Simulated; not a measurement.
The fermium ion Fm33+, configuration [Kr] 4d10 4f14 5s2 5p5 (the NIST ground configuration).

Calculated with a radial shooting solver on a logarithmic mesh with Libxc functionals: Dirac Kohn-Sham, PW91, spin-unpolarised, spherical densities, finite nucleus; open shells fill j = l - 1/2 first; Fermi nuclear charge, rms radius 5.89 fm (estimated from 0.836 A^(1/3) + 0.57 fm).

Energy parts (eV):
| part | energy |
|---|---|
| total | -935968.14 |
| kinetic | 1208326.43 |
| electron-nucleus | -2402822.84 |
| Hartree | 272723.26 |
| exchange-correlation | -14194.99 |

Orbitals (lengths in bohr, moments of r in powers of bohr; r(90%) holds 90 % of the orbital's charge):
[
 {"orbital": "1s1/2", "occ.": "2", "eigenvalue (eV)": "-143174.6", "<r>": "0.01201", "r(90%)": "0.0225"},
 {"orbital": "2s1/2", "occ.": "2", "eigenvalue (eV)": "-28453.29", "<r>": "0.04947", "r(90%)": "0.0789"},
 {"orbital": "2p1/2", "occ.": "2", "eigenvalue (eV)": "-27596.13", "<r>": "0.03949", "r(90%)": "0.0677"},
 {"orbital": "2p3/2", "occ.": "4", "eigenvalue (eV)": "-21746.99", "<r>": "0.05087", "r(90%)": "0.0828"},
 {"orbital": "3s1/2", "occ.": "2", "eigenvalue (eV)": "-8107.964", "<r>": "0.1293", "r(90%)": "0.191"},
 {"orbital": "3p1/2", "occ.": "2", "eigenvalue (eV)": "-7707.199", "<r>": "0.1207", "r(90%)": "0.183"},
 {"orbital": "3p3/2", "occ.": "4", "eigenvalue (eV)": "-6326.183", "<r>": "0.1409", "r(90%)": "0.211"},
 {"orbital": "3d3/2", "occ.": "4", "eigenvalue (eV)": "-5695.650", "<r>": "0.1208", "r(90%)": "0.188"},
 {"orbital": "3d5/2", "occ.": "6", "eigenvalue (eV)": "-5429.769", "<r>": "0.1267", "r(90%)": "0.195"},
 {"orbital": "4s1/2", "occ.": "2", "eigenvalue (eV)": "-2865.792", "<r>": "0.2772", "r(90%)": "0.397"},
 {"orbital": "4p1/2", "occ.": "2", "eigenvalue (eV)": "-2678.291", "<r>": "0.2738", "r(90%)": "0.397"},
 {"orbital": "4p3/2", "occ.": "4", "eigenvalue (eV)": "-2296.366", "<r>": "0.3112", "r(90%)": "0.448"},
 {"orbital": "4d3/2", "occ.": "4", "eigenvalue (eV)": "-2000.180", "<r>": "0.3036", "r(90%)": "0.448"},
 {"orbital": "4d5/2", "occ.": "6", "eigenvalue (eV)": "-1931.421", "<r>": "0.3141", "r(90%)": "0.462"},
 {"orbital": "4f5/2", "occ.": "6", "eigenvalue (eV)": "-1542.876", "<r>": "0.2938", "r(90%)": "0.448"},
 {"orbital": "4f7/2", "occ.": "8", "eigenvalue (eV)": "-1523.294", "<r>": "0.2987", "r(90%)": "0.455"},
 {"orbital": "5s1/2", "occ.": "2", "eigenvalue (eV)": "-1334.291", "<r>": "0.5329", "r(90%)": "0.744"},
 {"orbital": "5p1/2", "occ.": "2", "eigenvalue (eV)": "-1251.847", "<r>": "0.5414", "r(90%)": "0.760"},
 {"orbital": "5p3/2", "occ.": "3", "eigenvalue (eV)": "-1130.163", "<r>": "0.5977", "r(90%)": "0.836"},
 {"orbital": "5d3/2", "occ.": "0", "eigenvalue (eV)": "-1002.241", "<r>": "0.6172", "r(90%)": "0.873"},
 {"orbital": "5d5/2", "occ.": "0", "eigenvalue (eV)": "-980.3727", "<r>": "0.6318", "r(90%)": "0.893"},
 {"orbital": "6s1/2", "occ.": "0", "eigenvalue (eV)": "-778.5702", "<r>": "0.8884", "r(90%)": "1.22"}
]

The highest occupied level is 5p3/2 at -1130.2 eV. Summed over all electrons, <r^2> = 6.164 bohr^2, which gives a Langevin (diamagnetic) susceptibility term of -4.88 x 10^-6 cm^3/mol.

The run behind this took 0.17 s of wall time on one thread (processor not recorded).
